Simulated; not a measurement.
Reactions of `C[SiH2]N[SiH2]F`.

Gas-phase electronic energies from the program, PBE0-D4/def2-TZVP geometries. CCSD(T)/CBS is the MP2 limit (def2-TZVPP, def2-QZVPP) plus CCSD(T) − MP2 in def2-TZVPP, frozen cores. This one scheme is used for every species. DFT in def2-TZVPP. Elements past krypton have def2 core potentials. For Br, Ga, In, Mo, Se, Sn, Ti outer-core shells are correlated without core-valence functions, which leaves a few kJ/mol of doubt a bond. Scalar relativity is left out up to krypton. One conformer a species, not always the lowest.

```json
{"reaction": "`C[SiH2]N[SiH2]F` + `[BH2][GaH2]` → `[BH2][GaH][SiH2]C` + `N[SiH2]F`", "ωB97X-V (kJ/mol)": "43"}
{"reaction": "`C[SiH2]N[SiH2]F` + `[F][Ti]([F])([Cl])[SeH]` → `C[SiH2]N[SiH2]Cl` + `[F][Ti]([F])([F])[SeH]`", "ωB97X-V (kJ/mol)": "16"}
{"reaction": "`C[SiH2]N[SiH2]F` + `[OH][InH][Br]` → `C[O][InH][Br]` + `F[SiH2]N[SiH3]`", "ωB97X-V (kJ/mol)": "96"}
{"reaction": "`C[SiH2]N[SiH2]F` + `N[SiH2][SiH3]` → `F[SiH2]N[SiH2][SiH3]` + `C[SiH2]N`", "ωB97X-V (kJ/mol)": "3"}
{"reaction": "`C[SiH2]N[SiH2]F` + `BN[SiH3]` → `BN([SiH3])[SiH2]C` + `N[SiH2]F`", "ωB97X-V (kJ/mol)": "11"}
{"reaction": "`C[SiH2]N[SiH2]F` + `OC[SeH]` → `F[SiH2]OC[SeH]` + `C[SiH2]N`", "ωB97X-V (kJ/mol)": "-26"}
{"reaction": "`C[SiH2]N[SiH2]F` + `[NH2][SnH3]` → `C[SiH2][NH][SnH3]` + `N[SiH2]F`", "ωB97X-V (kJ/mol)": "-4"}
{"reaction": "`C[SiH2]N[SiH2]F` + `[NH]=[Mo](=[NH])([NH2])[OH]` → `C[O][Mo](=[NH])(=[NH])[NH2]` + `F[SiH2]N[SiH3]`", "ωB97X-V (kJ/mol)": "93"}
{"reaction": "`C[SiH2]N[SiH2]F` + `O[SiH](O)O` → `O[SiH](O)O[SiH2]F` + `C[SiH2]N`", "ωB97X-V (kJ/mol)": "-43"}
{"reaction": "`C[SiH2]N[SiH2]F` + `CC(=O)O` → `CC(=O)O[SiH2]F` + `C[SiH2]N`", "ωB97X-V (kJ/mol)": "-12"}
```

(1) Give the CCSD(T)/CBS values in the same order. (Best estimate.)

Largest T1 diagnostic: 0.024, for `[F][Ti]([F])([Cl])[SeH]`.

Results:

(1) Computed: 40, 33, 102, 3, 10, -26, -6, 98, -44, -13 kJ/mol.

Wall times of runs on species here (5 to 15 atoms): PBE0-D4/def2-TZVPP single point (25 runs), 1 to 7.5 s each on 2 to 4 threads, plus one NVIDIA H100 GPU for 2 of the runs; PBE0-D4/def2-TZVP vibrational analysis (20 runs), 32 s to 4.9 min each on 2 to 4 threads, plus one NVIDIA H100 GPU for 2 of the runs. They ran on various AMD EPYC, Arm Neoverse and Intel Xeon processors (where recorded). Some hosts and some GPUs were shared with other jobs. The program was a development build.
